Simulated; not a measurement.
Consider the cleavage of the Ga–Sn bond: `[GaH2][SnH3]` + `OCC(F)(F)F` → `FC(F)(F)C[O][GaH2]` + `[SnH4]`.

Computed with an electronic-structure code on PBE0-D4/def2-TZVP structures; ΔE is electronic, products minus reactants. CCSD(T)/CBS is the MP2 limit (def2-TZVPP, def2-QZVPP) plus CCSD(T) − MP2 in def2-TZVPP, frozen cores. DFT in def2-TZVPP. HSE06 is defined as in plane-wave codes. def2 core potentials past Kr. For Ga, Sn outer-core shells are correlated without core-valence functions, which leaves a few kJ/mol of doubt a bond. Scalar relativity is left out up to krypton. Each species was taken in one conformer, which may not be the lowest.

| level | ΔE (kJ/mol) | difference from CCSD(T)/CBS |
| --- | --- | --- |
| LDA (SPW92) | -18.6 | -0.5 |
| r2SCAN-D4 | -23.7 | -5.6 |
| PBE0-D4 | -11.8 | 6.3 |
| BHLYP-D4 | -21.7 | -3.6 |
| B2PLYP | -23.8 | -5.7 |
| PBE-QIDH | -17.8 | 0.3 |
| r2SCAN | -22.7 | -4.6 |
| r2SCAN0 | -17.5 | 0.6 |
| HSE06 | -8.9 | 9.2 |
| BHLYP | -20.1 | -2.0 |
| RPA@PBE/def2-TZVPP | -30.6 | -12.5 |
| MP2/def2-SVP | -42.1 | -24.0 |
| CCSD(T)/def2-SVP | -38.8 | -20.7 |
| MP2/def2-TZVPP | -26.9 | -8.8 |
| HF/def2-QZVPP | -26.0 | -7.9 |
| HF/CBS(def2) | -26.2 | -8.1 |
| CCSD(T)/CBS | -18.1 | 0 |

Largest T1 diagnostic among the species: 0.014.

From r2SCAN to r2SCAN0 (25 % exact exchange), in def2-TZVPP and without D4, ΔE moves by +5.3 kJ/mol. Leaving LDA and LC-ωPBE aside and taking each functional with its dispersion term where it has one, the values, not all of them listed here, spread over 25.1 kJ/mol, from B97M-V to HSE06-D4. LDA lies −7.7 kJ/mol from PBE without D4. At CCSD(T), def2-SVP lies −20.7 kJ/mol from the extrapolated value and def2-TZVPP −9.0 kJ/mol.

CCSD(T)/CBS has its own doubt, a few kJ/mol and more with outer-core shells, so smaller differences from it don't rank the levels.

Wall-clock times of runs on species here (5 to 11 atoms): LC-wPBE/def2-TZVPP single point (4 runs), 0.75 to 3.8 s each; BHLYP-D4/def2-TZVPP single point (4 runs), 0.65 to 4.7 s each; r2SCAN-D4/def2-TZVPP single point (4 runs), 1.1 to 7.5 s each; B97M-V/def2-TZVPP single point (4 runs), 2 to 14 s each; MP2/def2-QZVPP single point (3 runs), 5.5 to 36 s each; PBE0-D4/def2-TZVP vibrational analysis (4 runs), 22 s to 4.6 min each. They ran on 2 to 4 threads of various AMD EPYC and Arm Neoverse processors. The hosts were shared, and the program was a development build.
